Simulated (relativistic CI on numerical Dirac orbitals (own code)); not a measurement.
Radial Dirac CI calculation of W57+.

Command:

```sh
python run_levels.py task.json out
```

Input:

```
atom W  Z=74  charge=57  electrons=17
nucleus A=184  rms_radius_fm=5.3658
hamiltonian dirac-coulomb  breit=off  qed=on  c_scale=1
orbitals kli  potential=per-configuration
slater_scale 1
correlation none
mixing on
grid step=0.0125 r_max=1.61
scf mixing=0.4 start=thomas-fermi max_iterations=150 tolerance=2e-08 node_fill=0.05
configurations
  [Ne] 3s2 3p5
  [Ne] 3s2 3p4 3d
end
```

Output:

```
SCF 1: [Ne] 3s2 3p5
 iter      energy (Ha)   residual   last orbital (Ha)
    1    -12688.494256   4.13e+00   -196.45255
    2    -12723.078047   2.37e+00   -204.58897
    3    -12738.533464   4.07e-02   -215.30182
    4    -12738.538850   1.42e-02   -215.30516
    5    -12738.540315   4.99e-04   -215.21341
    6    -12738.540301   3.02e-05   -215.21799
    7    -12738.540299   9.58e-07   -215.21820
    8    -12738.540299   6.62e-09   -215.21820
SCF 2: [Ne] 3s2 3p4 3d
 iter      energy (Ha)   residual   last orbital (Ha)
    1    -12671.803578   4.13e+00   -187.98557
    2    -12707.282058   2.37e+00   -194.37252
    3    -12723.169799   3.95e-02   -203.34469
    4    -12723.175225   1.40e-02   -203.17437
    5    -12723.176450   1.38e-03   -203.06914
    6    -12723.176553   7.35e-05   -203.06152
    7    -12723.176548   4.98e-06   -203.06188
    8    -12723.176549   1.48e-08   -203.06183
orbital energies (Ha): 1s -2708.5484  2s -595.1583  2p1/2 -577.7326  2p3/2 -527.0956  3s -234.9345  3p1/2 -228.2739  3p3/2 -215.2182
configuration averages (Ha): Dirac-Coulomb, Breit, QED
  3p5                         -12738.540299    0.000000   11.621209
  3p4 3d                      -12723.176549    0.000000   11.598609
levels: no., configuration, term, J, E (cm-1), weight
   1 3p5                    2P*  3/2              0.0  1.00
   2 3p4 3d                 4D   3/2        1889473.6  0.36
   3 3p4 3d                 4D   5/2        1944175.5  0.38
   4 3p4 3d                 4P   1/2        1957464.1  0.50
   5 3p4 3d                 2F   7/2        1975374.1  0.36
   6 3p4 3d                 2D   3/2        2132786.5  0.63
   7 3p4 3d                 2F   7/2        2562274.3  0.48
   8 3p4 3d                 4F   9/2        2580163.6  0.68
   9 3p4 3d                 2P   1/2        2665140.0  0.58
  10 3p4 3d                 2D   5/2        2814140.0  0.54
  11 3p5                    2P*  1/2        2848632.6  1.00
  12 3p4 3d                 2P   3/2        2873685.4  0.39
  13 3p4 3d                 2D   5/2        2919871.0  0.56
  14 3p4 3d                 4D   1/2        4634441.0  0.80
lowest total energy -12731.245545 Ha
end: converged
```

Against the reference input this run has: end of the grid at 1.61 bohr, start potential thomas-fermi, Breit term off. The reference run ends at -12716.375853 Ha with Breit and QED terms.
